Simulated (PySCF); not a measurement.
Vibration and rotation of CdAt

r²SCAN constants of CdAt, ²Σ⁺ (doublet), unpaired electrons σ ↑ (PySCF, scalar-relativistic core potentials, basis sets Cd def2-SVP with ECP28, At def2-SVP with ECP60; masses 113.9034 and 209.9871 u):

| Item | Value |
| --- | --- |
| ωe | 146.6 cm⁻¹ |
| ωexe | 0.481 cm⁻¹ |
| Be | 0.029262 cm⁻¹ |
| αe | 0.000105 cm⁻¹ |
| D (centrifugal) | 4.66e-09 cm⁻¹ |
| De to Cd + At | 1.19 eV |

**Question.** Give the vibrational terms G(v) and spacings up to v = 6.

**Answer.** G(v) = ωe(v+½) − ωexe(v+½)².

| v | G(v) (cm⁻¹) | G(v) − G(v−1) | Bv (cm⁻¹) |
| --- | --- | --- | --- |
| 0 | 73.2 |  | 0.02921 |
| 1 | 218.8 | 145.6 | 0.02910 |
| 2 | 363.5 | 144.7 | 0.02900 |
| 3 | 507.2 | 143.7 | 0.02889 |
| 4 | 650.0 | 142.8 | 0.02879 |
| 5 | 791.7 | 141.8 | 0.02868 |
| 6 | 932.6 | 140.8 | 0.02858 |

**Question.** How well does the Morse estimate ωe²/(4ωexe) reproduce De, and what is D0?

**Answer.** It gives 1.38 eV, 116 % of the computed De. D0 = De − G(0) = 1.19 − 0.01 = 1.18 eV.

These are scalar-relativistic numbers at best; spin–orbit coupling would shift them, the dissociation energy most. The state was picked by a PBE0 search and need not be the measured ground state.
